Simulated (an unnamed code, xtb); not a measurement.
One start, two levels: Al2(mu-H)2(OH)4 (a force-field geometry with lopsided hydrogen bridges; bonds, counting only the short side of each bridge: 1 Al–Al, 2 Al–H, 4 Al–O, 4 H–O), all coordinates scaled by 0.88.

```xyz
12

Al     0.0127     0.7927    -0.7897
Al    -0.0085    -0.7890     0.7998
H     -1.0206     0.1598     0.3558
O      0.2906     2.1325    -0.3420
H      0.4403     2.8866    -0.0251
O     -0.5081     0.3810    -2.0679
H     -0.7707     0.0399    -2.7775
H      1.0311    -0.1372    -0.3264
O      0.5407    -0.4184     2.0777
H      0.8538    -0.0944     2.7761
O     -0.3231    -2.1144     0.3323
H     -0.5383    -2.8391    -0.0134
```
Charge 0, spin multiplicity 1.

With GFN2-xTB in xtb the first stationary point (minimum) lies 159.7 kcal/mol below the start; it has just those bonds, each hydride bonded to one Al only; point group C2h.

Problem. What does PBE0-D3(BJ)/def2-TZVP, restricted (unnamed code) give from the same start?

Solution. A different structure: the first stationary point (minimum) lies 184.8 kcal/mol below the start; it keeps the bonding that the shown geometry already has, with both hydrides bridging, now symmetrically (4 Al–H bonds); point group D2.
Bonds (Å): Al1–Al2 2.570, Al1–H3 1.741, Al1–O4 1.687, Al1–O6 1.687, Al1–H8 1.740, Al2–H3 1.741, Al2–H8 1.740, Al2–O9 1.687, Al2–O11 1.687, O4–H5 0.954, O6–H7 0.954, O9–H10 0.954, O11–H12 0.954; angles (°): Al2–Al1–H3 42.4, Al2–Al1–O4 119.3, Al2–Al1–O6 119.6, Al2–Al1–H8 42.4, H3–Al1–O4 109.5, H3–Al1–O6 113.1, H3–Al1–H8 84.8, O4–Al1–O6 121.1, O4–Al1–H8 113.0, O6–Al1–H8 109.5, Al1–Al2–H3 42.4, Al1–Al2–H8 42.4, Al1–Al2–O9 119.4, Al1–Al2–O11 119.5 (the first ones only). PBE0-D3(BJ): Another start of this set ends 2.28 kcal/mol lower at this level (same bonds; that end against this one: another conformation, H–O–Al–O torsions 15/176° against 143/145°; Ci). Bonds are judged by distance (1.2 times the sum of covalent radii, 1.32 for bridging hydrogen, 1.5 where pieces are held stiffly; atoms across a flat four-ring of two O, N, S or halogen bridges, and doubly bridged s-block atoms, are not joined).
